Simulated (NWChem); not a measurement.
```tsv
	SMILES	formula	geometry optimised at
A	[SH][Sn][Br]	SnHSBr, singlet	PBE-D3(BJ)/def2-SVP
B	C[Te]Br	CH3BrTe	PBE0/def2-SVP
C	CC[Te]C	C3H8Te	PBE0/def2-SVP
D	CO[Te]N	CH5NOTe	PBE0/def2-SVP
```

Task: Rank by dipole moment, lowest first, as NWChem gives it at PBE/3-21G, non-relativistic. Flexible species stand in one conformer each, which need not be the lowest.

Result: C (1.56 D), D (2.13 D), B (2.41 D), A (3.58 D)
